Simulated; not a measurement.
Input (r2SCAN/def2-TZVP):

Input:
```yaml
crystal:
  periodic: [false, false, false]
  atoms:
    - {symbol: F, position_ang: [-0.22002645, -1.07656163, 0.55314274]}
    - {symbol: O, position_ang: [0.12486585, 1.04975779, -0.56703464]}
    - {symbol: H, position_ang: [1.05379305, 1.18859440, -0.36058135]}
    - {symbol: H, position_ang: [-0.07248177, 0.10239789, -0.08142613]}
basis:
  gaussian:
    orbitals: def2-TZVP
hamiltonian:
  xc: {name: r2SCAN}
total_charge: -1
relax: {f_tol: 0.003, max_steps: 100}
```

Output:

```
Functional definition: r2SCAN
integrals: 0.01 GiB planned
395 factors; their error is unknown
mean field: 0.12 GiB planned
mean field evaluation 1: about -4796.7311 eV, gradient 2.3e1 eV
mean field evaluation 2: about -4794.8526 eV, gradient 4.3e1 eV
mean field evaluation 4: about -4797.4863 eV, gradient 9.4e-1 eV
mean field evaluation 8: about -4797.4837 eV, gradient 1.9e-2 eV
mean field -4797.48367182 eV, -176.3042730883 hartree, gradient 4.3e-5 eV, S^2 0.000000; 0 other end points of the search recorded, 0 dependent functions left out
the calculation of the forces begins
reference -4797.48367694 eV, -176.3042732762 hartree; 10, 10 occupied and 64, 64 virtual orbitals, 395 factors
relax step   1: F+E_penalty+E_count = -4797.48367182 eV  Δ(F+E_penalty+E_count) = +0.000e0 eV  max|allowed force component| = 1.379e-1 eV/Å  Δτ_max = 0.0000 Å  (25 SCF iters, accepted)
these checks for a lower state are left out or cut short: starts, cluster_reference, orbital_swaps, neighbouring_geometries, increment
integrals: 0.01 GiB planned
395 factors; their error is unknown
mean field: 0.12 GiB planned
mean field evaluation 16: about -4797.4883 eV, gradient 3.7e-1 eV
mean field -4797.48461748 eV, -176.3043078407 hartree, gradient 1.3e-5 eV, S^2 0.000000; 0 other end points of the search recorded, 0 dependent functions left out
the calculation of the forces begins
reference -4797.48462259 eV, -176.3043080284 hartree; 10, 10 occupied and 64, 64 virtual orbitals, 395 factors
relax step   2: F+E_penalty+E_count = -4797.48461748 eV  Δ(F+E_penalty+E_count) = -9.457e-4 eV  max|allowed force component| = 1.410e-1 eV/Å  Δτ_max = 0.0057 Å  (30 SCF iters, accepted)
these checks for a lower state are left out or cut short: starts, cluster_reference, orbital_swaps, neighbouring_geometries, increment
integrals: 0.01 GiB planned
395 factors; their error is unknown
mean field: 0.12 GiB planned
mean field -4797.48646198 eV, -176.3043756245 hartree, gradient 1.2e-5 eV, S^2 0.000000; 0 other end points of the search recorded, 0 dependent functions left out
the calculation of the forces begins
reference -4797.48646708 eV, -176.3043758120 hartree; 10, 10 occupied and 64, 64 virtual orbitals, 395 factors
relax step   3: F+E_penalty+E_count = -4797.48646198 eV  Δ(F+E_penalty+E_count) = -1.844e-3 eV  max|allowed force component| = 5.072e-2 eV/Å  Δτ_max = 0.0166 Å  (29 SCF iters, accepted)
these checks for a lower state are left out or cut short: starts, cluster_reference, orbital_swaps, neighbouring_geometries, increment
integrals: 0.01 GiB planned
395 factors; their error is unknown
mean field: 0.12 GiB planned
mean field evaluation 32: about -4797.4900 eV, gradient 5.1e-1 eV
mean field -4797.48648576 eV, -176.3043764984 hartree, gradient 1.2e-5 eV, S^2 0.000000; 0 other end points of the search recorded, 0 dependent functions left out
the calculation of the forces begins
reference -4797.48649085 eV, -176.3043766857 hartree; 10, 10 occupied and 64, 64 virtual orbitals, 395 factors
relax step   4: F+E_penalty+E_count = -4797.48648576 eV  Δ(F+E_penalty+E_count) = -2.378e-5 eV  max|allowed force component| = 1.304e-1 eV/Å  Δτ_max = 0.0043 Å  (30 SCF iters, accepted)
these checks for a lower state are left out or cut short: starts, cluster_reference, orbital_swaps, neighbouring_geometries, increment
integrals: 0.01 GiB planned
395 factors; their error is unknown
mean field: 0.12 GiB planned
mean field -4797.48672813 eV, -176.3043854056 hartree, gradient 1.2e-5 eV, S^2 0.000000; 0 other end points of the search recorded, 0 dependent functions left out
the calculation of the forces begins
reference -4797.48673323 eV, -176.3043855930 hartree; 10, 10 occupied and 64, 64 virtual orbitals, 395 factors
relax step   5: F+E_penalty+E_count = -4797.48672813 eV  Δ(F+E_penalty+E_count) = -2.424e-4 eV  max|allowed force component| = 1.369e-2 eV/Å  Δτ_max = 0.0027 Å  (30 SCF iters, accepted)
these checks for a lower state are left out or cut short: starts, cluster_reference, orbital_swaps, neighbouring_geometries, increment
integrals: 0.01 GiB planned
395 factors; their error is unknown
mean field: 0.12 GiB planned
mean field -4797.48675807 eV, -176.3043865057 hartree, gradient 1.2e-5 eV, S^2 0.000000; 0 other end points of the search recorded, 0 dependent functions left out
the calculation of the forces begins
reference -4797.48676317 eV, -176.3043866931 hartree; 10, 10 occupied and 64, 64 virtual orbitals, 395 factors
relax step   6: F+E_penalty+E_count = -4797.48675807 eV  Δ(F+E_penalty+E_count) = -2.994e-5 eV  max|allowed force component| = 6.187e-3 eV/Å  Δτ_max = 0.0020 Å  (30 SCF iters, accepted)
these checks for a lower state are left out or cut short: starts, cluster_reference, orbital_swaps, neighbouring_geometries, increment
integrals: 0.01 GiB planned
395 factors; their error is unknown
mean field: 0.12 GiB planned
mean field -4797.48676803 eV, -176.3043868717 hartree, gradient 1.2e-5 eV, S^2 0.000000; 0 other end points of the search recorded, 0 dependent functions left out
the calculation of the forces begins
reference -4797.48677313 eV, -176.3043870591 hartree; 10, 10 occupied and 64, 64 virtual orbitals, 395 factors
relax step   7: F+E_penalty+E_count = -4797.48676803 eV  Δ(F+E_penalty+E_count) = -9.960e-6 eV  max|allowed force component| = 1.765e-3 eV/Å  Δτ_max = 0.0020 Å  (30 SCF iters, accepted)
integrals: 0.01 GiB planned
395 factors; their error is unknown
mean field: 0.12 GiB planned
mean field evaluation 64: about -4797.4904 eV, gradient 2.5e-1 eV
mean field -4797.48676803 eV, -176.3043868717 hartree, gradient 1.2e-5 eV, S^2 0.000000; 1 other end points of the search recorded, 0 dependent functions left out
the calculation of the forces begins
reference -4797.48677313 eV, -176.3043870591 hartree; 10, 10 occupied and 64, 64 virtual orbitals, 395 factors
Total energy: -4797.48677313 eV, -176.3043870591 hartree
Atom 0 at    -0.215260    -1.056668     0.543137 Å, force     0.000054    -0.000081     0.000064 eV/Å
Atom 1 at     0.122374     1.050786    -0.568397 Å, force     0.001765     0.000529     0.000239 eV/Å
Atom 2 at     1.051751     1.181810    -0.357298 Å, force    -0.001302     0.000087    -0.000452 eV/Å
Atom 3 at    -0.072714     0.088260    -0.073343 Å, force    -0.000517    -0.000535     0.000149 eV/Å
Dipole moment:     0.341526     0.254126    -0.041244 e Å
```

It need not be the lowest isomer of its formula.
